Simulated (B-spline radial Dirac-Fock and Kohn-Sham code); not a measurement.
The L2-M23M23 Auger spectrum of Th⁴⁶⁺

System: the Th⁴⁶⁺ ion, configuration [Kr] 4d8.

Input file task.json (cfg lists n, l and occupation; rrms is the nuclear radius in fm):

```json
{"items": [{
  "Z": 90,
  "q": 46,
  "cfg": [[1, 0, 2], [2, 0, 2], [2, 1, 6], [3, 0, 2], [3, 1, 6], [3, 2, 10], [4, 0, 2], [4, 1, 6], [4, 2, 8]],
  "A": 232,
  "rrms": 5.7848,
  "do": ["binding", "quiet", "double"]
}]}
```

Launch: `python xray_run.py task.json out`

These are calculated numbers from a radial atomic solver; the model is Dirac-Fock (average of configuration) total-energy differences with a finite nucleus, the Breit interaction including its frequency dependence, and self-energy and vacuum-polarisation corrections. The two-hole levels come from diagonalising the Coulomb interaction among the jj configurations; intensities are independent-particle Coulomb rates. Kinetic energies are from the vacuum level. Correlation energy is missing from these numbers. Open outer shells are spectators and are not coupled to the holes.

```csv
kinetic energy (eV),J,leading jj holes (weight),leading LS term (weight),intensity (%)
7762.9,0,M2M2 (1.00),³P0 (0.65),27.7
8576.4,2,M2M3 (1.00),¹D2 (0.68),48.7
8588.7,1,M2M3 (1.00),³P1 (1.00),22.5
9365.8,0,M3M3 (1.00),¹S0 (0.65),0.7
9390.1,2,M3M3 (1.00),³P2 (0.68),0.4
```

The strongest line, by its leading LS label ¹D2, lies at 8576.4 eV. The mean weight of the leading component is 1.00 in jj and 0.73 in LS coupling, so jj labels describe these levels better.
